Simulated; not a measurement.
Consider the formal hydrolysis of the Si–C bond: `C#C[SiH](F)OC` + H₂O → `CO[SiH](O)F` + acetylene.

Computed with an electronic-structure code on PBE0-D4/def2-TZVP structures; ΔE is electronic, products minus reactants. CCSD(T)/CBS adds triple-zeta CCSD(T) − MP2 to the extrapolated MP2 energy (def2 sets, frozen cores). This one scheme is used for every species. Functionals use def2-TZVPP. One conformer a species, not always the lowest.

Question: Is it downhill or uphill in electronic energy at CCSD(T)/CBS, and by how much? (Best estimate.)

Answer: The calculation gave: Downhill: ΔE = -17.4 kcal/mol.

Question: What do these levels give: BLYP-D4, r2SCAN-D4, PBE-QIDH, PBE, revPBE, HF/def2-TZVPP? (Best estimate.)

Answer: the program gave: BLYP-D4 -16.9, r2SCAN-D4 -18.1, PBE-QIDH -17.8, PBE -16.3, revPBE -15.8, HF/def2-TZVPP -21.5 kcal/mol.

Largest T1 diagnostic among the species: 0.013.

From BLYP to BHLYP (50 % exact exchange), in def2-TZVPP and without D4, ΔE moves by −2.1 kcal/mol. The D4 term adds +1.0 kcal/mol with B3LYP and +0.6 kcal/mol with PBE0; it sums over pairs of atoms, weighted by their polarisabilities, and B3LYP, whose exchange is more repulsive, gets the larger term.

B3LYP here is the variant with VWN-RPA as its local correlation; programs differ in this.

Wall times of runs on species here (3 to 11 atoms): BLYP-D4/def2-TZVPP single point (4 runs), 0.2 to 2.5 s each; CCSD(T)/def2-TZVPP single point (4 runs), 0.3 s to 4.5 min each. They ran on 2 to 4 threads of Arm Neoverse V1 (where recorded). Some hosts were shared with other jobs. The program was a development build.
